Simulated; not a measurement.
Isolated molecules relaxed with PBE0-D4/def2-TZVP; ΔE leaves out vibrations. CBS: MP2 limit from def2 TZ/QZ plus the TZ coupled-cluster correction, frozen cores. DFT in def2-TZVPP. Elements past krypton have def2 core potentials. For In, Sn outer-core shells are correlated without core-valence functions, which leaves a few kJ/mol of doubt a bond. Each species was taken in one conformer, which may not be the lowest.

Reaction (redistribution): `C[CH2][In]([F])[SH]` + `[SiH3][SnH2][Cl]` → `C[CH2][In]([F])[Cl]` + `[SiH3][SnH2][SH]`

```csv
level,ΔE (kJ/mol)
PBE-D4,5.2
BLYP,6.2
```

What does CCSD(T)/CBS give? (Estimate.)

Computed: +4.7 kJ/mol. The listed levels differ from it by 0.5, 1.5 kJ/mol.

What do rigid-rotor, harmonic-oscillator terms from PBE0-D4/def2-TZVP frequencies (298.15 K, 1 bar) make of the CCSD(T)/CBS value? (Best estimate.)

The calculation gave: ΔZPE = -1.0 kJ/mol, ΔH = +4.5 kJ/mol, ΔS = 14 J/(mol·K), ΔG = +0.4 kJ/mol. Modes under 50 cm⁻¹ make the entropy rough.

Largest T1 diagnostic among the species: 0.014.

At CCSD(T), def2-SVP lies −4.2 kJ/mol from the extrapolated value and def2-TZVPP −0.8 kJ/mol. Leaving LDA and LC-ωPBE aside and taking each functional with its dispersion term where it has one, the values, not all of them listed here, spread over 2.1 kJ/mol, from PBE-QIDH to BLYP-D4.

CCSD(T)/CBS has its own doubt, a few kJ/mol and more with outer-core shells, so smaller differences from it don't rank the levels.

Wall times of runs on species here (8 to 11 atoms): BLYP-D4/def2-TZVPP single point (4 runs), 2.5 to 5.5 s each; LC-wPBE/def2-TZVPP single point (2 runs), 3.1 to 7 s each; PBE0-D4/def2-TZVP relaxation (4 runs), 32 s to 4.1 min each; CCSD(T)/def2-TZVPP single point (4 runs), 80 s to 9.9 min each. They ran on 2 to 4 threads of AMD EPYC or Arm Neoverse V2 (where recorded). Some hosts were shared with other jobs. The program was a development build.
